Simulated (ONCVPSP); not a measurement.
Cutoff test, Pu, ONCV

```json
{
 "Element": "Pu (Z = 94)",
 "Generator": "ONCVPSP 4.0.1",
 "Type": "optimised norm-conserving Vanderbilt (ONCV)",
 "Functional": "PBEsol",
 "Relativity": "scalar-relativistic",
 "Frozen core": "[Xe] 4f14 5d10",
 "Valence charge": "16",
 "Reference configuration": "5f6 6s2 6p6 7s2",
 "Partial waves": "6s+7s: rc 1.90 bohr, ncon 4, nbas 7, qcut 5.1 1/bohr, 2 projectors; 6p: rc 2.70 bohr, ncon 3, nbas 7, qcut 6.1 1/bohr, 1 projector; d scattering state at 0.09 Ha: rc 2.54 bohr, ncon 3, nbas 7, qcut 3.9 1/bohr, 3 projectors, debl 3.2 Ha; 5f: rc 1.90 bohr, ncon 4, nbas 8, qcut 8.6 1/bohr, 2 projectors, debl 2.9 Ha",
 "Local potential": "polynomial inside 1.65 bohr (lpopt 5, dvloc0 0 Ha)",
 "Core correction": "polynomial model core, fcfact 0.5"
}
```

In the d channel the program set the typed energies aside and used 0.050, 3.250, 6.450 Ha.

For each optimised wave give the share of its norm inside rc, the residual kinetic energy above qcut (Ha) and the cutoffs (Ha) for errors of 10, 1, 0.1 and 0.01 mHa per electron.

```tsv
wave	norm inside rc	residual KE	10 mHa	1 mHa	0.1 mHa	0.01 mHa
6s	0.863	5.7e-04	9.6	12.2	29.9	38.5
7s	0.041	1.9e-04	7.5	10.9	14.6	33.5
6p	0.925	1.6e-08	3.9	9.4	12.3	14.4
d projector 1	0.049	5.4e-07	2.2	3.8	5.2	6.4
d projector 2	0.154	5.2e-04	6.1	7.5	22.2	43.3
d projector 3	0.129	3.0e-01	11.5	15.6	21.0	45.9
5f	0.801	1.7e-05	26.7	31.1	34.4	44.4
f projector 2	0.189	2.0e-04	29.1	34.0	45.2	91.4
```

The occupied waves need 31 Ha and 34 Ha for 1 and 0.1 mHa. Note: no bound ghost flagged; GHOST(+) flagged for s at 63.5 eV. 1 of 4 tests not solved or not reliable.

The ONCVPSP run behind this took 5.1 s of wall time on one thread (processor not recorded).
